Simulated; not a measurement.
The francium ion Fr+, configuration [Rn].

Calculated with a radial shooting solver on a logarithmic mesh with Libxc functionals: non-relativistic Kohn-Sham, PBE, spin-polarised, spherical densities, point nucleus; relativity is left out, which matters for an element this heavy.

Energy parts (eV):
total: -611699.65
kinetic: 611567.82
electron-nucleus: -1452500.51
Hartree: 240066.10
exchange-correlation: -10833.07

Orbitals (lengths in bohr, moments of r in powers of bohr; <r^-3> diverges for s and p1/2; r(90%) holds 90 % of the orbital's charge):
orbital  occ.  eigenvalue (eV)  r(90%)   <1/r>  <r^-3>      <r^2>
1s          2        -89403.66  0.0309   86.44       -  0.0004039
2s          2        -15297.78   0.112   20.44       -   0.006232
2p          6        -14767.99  0.0992   20.49   23610   0.004583
3s          2        -3760.562   0.266   8.002       -    0.03792
3p          6        -3504.938   0.258   7.963    5271    0.03471
3d         10        -3027.625   0.232   7.907   952.2    0.02642
4s          2        -900.3429   0.562   3.575       -     0.1746
4p          6        -785.1569   0.569   3.495    1315     0.1766
4d         10        -571.3664   0.583   3.333   215.2     0.1788
4f         14        -278.0234   0.607   3.064   52.63     0.1787
5s          2        -182.1292    1.19   1.600       -     0.7873
5p          6        -140.2283    1.26   1.505   282.3     0.8790
5d         10         -69.0194    1.50   1.283   35.99      1.188
6s          2         -27.5357    2.83  0.6452       -      4.392
6p          6         -17.3331    3.33  0.5536   36.96      5.929

The highest occupied level is 6p at -17.333 eV. The density falls to 0.001 e/bohr^3 at r = 4.28 bohr. The electron density at the nucleus is 4.743e+05 e/bohr^3. Virial ratio -V/T = 2.00022. Summed over all electrons, <r^2> = 69.38 bohr^2, which gives a Langevin (diamagnetic) susceptibility term of -54.9 x 10^-6 cm^3/mol.

Cost: the calculation behind this took 0.29 s of wall time on one thread (processor not recorded).
